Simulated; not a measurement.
Program: an electronic-structure code.

Input:

```yaml
crystal:
  periodic: [false, false, false]
  atoms:
    - { symbol: B, position_ang: [-0.106881, -0.57756, -0.476644] }
    - { symbol: H, position_ang: [-0.71101, -0.246576, 0.513395] }
    - { symbol: "N", position_ang: [1.225952, -0.222188, -0.598967] }
    - { symbol: H, position_ang: [1.729105, 0.317447, 0.091798] }
    - { symbol: H, position_ang: [1.783085, -0.46788, -1.404329] }
    - { symbol: H, position_ang: [-0.641241, -1.213278, -1.340082] }
    - { symbol: O, position_ang: [-0.270466, 2.477601, 1.239131] }
    - { symbol: Si, position_ang: [0.916888, 2.419996, 2.391058] }
    - { symbol: H, position_ang: [2.069459, 1.562992, 1.958729] }
    - { symbol: H, position_ang: [1.405706, 3.808975, 2.56952] }
    - { symbol: H, position_ang: [0.453538, 1.881501, 3.703198] }
    - { symbol: H, position_ang: [-0.605635, 1.621971, 0.937591] }
magnetization:
  spin_polarized: true
  initial_magnetization: 1
basis:
  gaussian: { orbitals: "6-31G*" }
hamiltonian:
  xc: pbe0
  dispersion: d4
neb:
  order_check: false
  images: 5
  f_tol: 0.05
  max_iterations: 6
  final_atoms:
    - { symbol: B, position_ang: [0.3358796, 0.86267599, -0.49043712] }
    - { symbol: H, position_ang: [-1.50707671, -0.9649523, 2.3758408] }
    - { symbol: "N", position_ang: [1.60198123, 0.29145782, -0.69470105] }
    - { symbol: H, position_ang: [1.79908133, -0.2654591, -1.51119875] }
    - { symbol: H, position_ang: [2.38583117, 0.37028284, -0.06296227] }
    - { symbol: H, position_ang: [-0.51895136, 0.68369181, -1.31322331] }
    - { symbol: O, position_ang: [0.02186205, 1.62591773, 0.60897586] }
    - { symbol: Si, position_ang: [0.91609396, 2.16484439, 1.89366149] }
    - { symbol: H, position_ang: [1.47106202, 1.0232925, 2.6793242] }
    - { symbol: H, position_ang: [2.06126136, 3.00276062, 1.43131516] }
    - { symbol: H, position_ang: [0.0282899, 2.9780282, 2.76110095] }
    - { symbol: H, position_ang: [-1.34681454, -0.4095395, 1.90670204] }
  initial_path:
    images:
      - { positions_ang: [[-0.106881, -0.57756, -0.476644], [-0.71101, -0.246576, 0.513395], [1.225952, -0.222188, -0.598967], [1.729105, 0.317447, 0.091798], [1.783085, -0.46788, -1.404329], [-0.641241, -1.213278, -1.340082], [-0.270466, 2.477601, 1.239131], [0.916888, 2.419996, 2.391058], [2.069459, 1.562992, 1.958729], [1.405706, 3.808975, 2.56952], [0.453538, 1.881501, 3.703198], [-0.605635, 1.621971, 0.937591]] }
      - { positions_ang: [[-0.04864014, -0.40149915, -0.31385373], [-0.42627192, -0.18779776, 0.8588434], [1.27153098, -0.11223642, -0.67450846], [1.7904534, -0.03847194, -0.31091069], [1.75464863, 0.04576188, -1.3053774], [-0.75564803, -0.86012548, -1.07135323], [-0.18211817, 2.17268109, 1.01844856], [0.81377148, 2.31239589, 2.27644641], [1.76780722, 1.36398505, 2.23351622], [1.4890592, 3.56761894, 2.31571311], [0.1475953, 2.15623477, 3.41204151], [-0.37368796, 1.34445413, 1.1453923]] }
      - { positions_ang: [[0.00960072, -0.2254383, -0.15106346], [-0.14153384, -0.12901952, 1.20429179], [1.31710996, -0.00228484, -0.75004993], [1.8518018, -0.39439089, -0.71361937], [1.72621226, 0.55940376, -1.2064258], [-0.87005506, -0.50697296, -0.80262445], [-0.09377033, 1.86776118, 0.79776612], [0.71065495, 2.20479579, 2.16183482], [1.46615544, 1.1649781, 2.50830344], [1.57241241, 3.32626289, 2.06190622], [-0.15834739, 2.43096854, 3.12088502], [-0.14174092, 1.06693726, 1.35319361]] }
      - { positions_ang: [[0.06784159, -0.04937745, 0.01172681], [0.14320424, -0.07024127, 1.54974019], [1.36268893, 0.10766674, -0.82559139], [1.91315019, -0.75030983, -1.11632806], [1.6977759, 1.07304563, -1.10747421], [-0.98446209, -0.15382044, -0.53389568], [-0.0054225, 1.56284127, 0.57708367], [0.60753843, 2.09719568, 2.04722323], [1.16450366, 0.96597114, 2.78309065], [1.65576561, 3.08490683, 1.80809933], [-0.46429009, 2.70570231, 2.82972853], [0.09020612, 0.78942039, 1.56099491]] }
      - { positions_ang: [[0.15718759, 0.25464037, -0.15566117], [-0.40688941, -0.36847828, 1.82510706], [1.44245303, 0.16893043, -0.78196128], [1.87512724, -0.58869292, -1.24795163], [1.92712766, 0.83879137, -0.75930356], [-0.82929184, 0.12535031, -0.79367155], [0.00367235, 1.58386676, 0.5877144], [0.71039027, 2.11974525, 1.99603598], [1.26668978, 0.98507826, 2.74850184], [1.79093086, 3.05752476, 1.68250461], [-0.30009676, 2.7964776, 2.80685267], [-0.38880077, 0.3897671, 1.67623062]] }
      - { positions_ang: [[0.24653359, 0.55865818, -0.32304914], [-0.95698306, -0.66671529, 2.10047393], [1.52221713, 0.23019412, -0.73833116], [1.83710428, -0.42707601, -1.37957519], [2.15647941, 0.6045371, -0.41113291], [-0.6741216, 0.40452106, -1.05344743], [0.0127672, 1.60489225, 0.59834513], [0.81324212, 2.14229482, 1.94484874], [1.3688759, 1.00418538, 2.71391302], [1.92609611, 3.03014269, 1.55690988], [-0.13590343, 2.8872529, 2.78397681], [-0.86780765, -0.0098862, 1.79146633]] }
      - { positions_ang: [[0.3358796, 0.86267599, -0.49043712], [-1.50707671, -0.9649523, 2.3758408], [1.60198123, 0.29145782, -0.69470105], [1.79908133, -0.2654591, -1.51119875], [2.38583117, 0.37028284, -0.06296227], [-0.51895136, 0.68369181, -1.31322331], [0.02186205, 1.62591773, 0.60897586], [0.91609396, 2.16484439, 1.89366149], [1.47106202, 1.0232925, 2.6793242], [2.06126136, 3.00276062, 1.43131516], [0.0282899, 2.9780282, 2.76110095], [-1.34681454, -0.4095395, 1.90670204]] }
```

Launched with:

```bash
$ dft run input.yaml --threads 1 --pin off --max-ram 2048MiB --backend cpu --events-out ev --progress --plain --runs-dir out
```

**Question.** Does this input run?

**Answer.** The program refused the input.

```
Error: a molecule whose nuclei and cores have a total charge of 42 cannot have a net charge of 0 together with 1 unpaired electrons
```

Run time: the PBE0-D4/6-31G* path search behind this (12 atoms in its input) lasted 0.03 s of wall time on one thread of Intel Xeon 6975P-C (Granite Rapids), with a peak memory of 0.051 GiB. The host was shared, and the program was a development build.
